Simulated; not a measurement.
input.yaml

```yaml
crystal:
  periodic: [false, false, false]
  atoms:
    - { symbol: Ge, position_ang: [0.272848, 0.072114, 0.041123] }
    - { symbol: Ge, position_ang: [1.037491, -0.024703, 2.30887] }
    - { symbol: H, position_ang: [0.062138, -0.30533, 3.472768] }
    - { symbol: H, position_ang: [2.143057, -1.101573, 2.292042] }
    - { symbol: H, position_ang: [1.73824, 1.330906, 2.534309] }
    - { symbol: H, position_ang: [1.755022, 0.155352, -0.372268] }
    - { symbol: H, position_ang: [-0.647489, 1.190255, -0.473914] }
    - { symbol: F, position_ang: [-0.425108, -1.42312, -0.56043] }
basis:
  gaussian: { orbitals: def2-SVP }
hamiltonian:
  xc: b3lyp
relax:
  f_tol: 0.03
  max_steps: 50
```

Launched with:

```bash
$ dft run input.yaml --threads 2 --pin off --max-ram 3072MiB --backend cpu --events-out ev --progress --plain --runs-dir out
```

Hardware: 2 threads of Arm Neoverse V2, with other jobs on the host.

Problem. Roughly how long does this run take, and how much memory?

Solution. 18 s, with a peak of 0.24 GiB, for 7 ionic steps.
